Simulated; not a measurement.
The gradient vanishes at this geometry of [SiH2F3]−.

```xyz
6

Si    -0.0344    -0.0344    -0.0416
F     -0.0180    -0.0180     1.5903
F      1.6050    -0.0279    -0.3981
F     -0.0279     1.6050    -0.3981
H     -1.5380     0.0135    -0.3762
H      0.0135    -1.5380    -0.3762
```
Charge -1, spin multiplicity 1.

Question: Minimum or saddle, according to PBE0-D3(BJ)/def2-TZVPD, restricted?

Answer: First-order saddle, 215i cm⁻¹. Vibrational wavenumbers (cm⁻¹): 215i, 328, 461, 471, 660, 735, 785, 936, 939, 1240, 1809, 1959. The lowest imaginary mode moves mainly H6, H5. Stepping along it and relaxing lowers the energy by 2.97 kcal/mol: the bonds are kept, in a shape that is trigonal bipyramidal, trans F/H (that point against this one: sorted bond angles differing by up to 35°), and the point group is then Cs (minimum). The finite-difference Hessian keeps the D3 coordination weights fixed. Another start of this set ends 5.49 kcal/mol lower than the final point (trigonal bipyramidal, trans F/F; that end against this one: F–Si 1.64/1.71 against 1.65/1.69 Å; H–Si 1.50 against 1.52/1.55 Å; sorted bond angles differing by up to 60°; C2v).
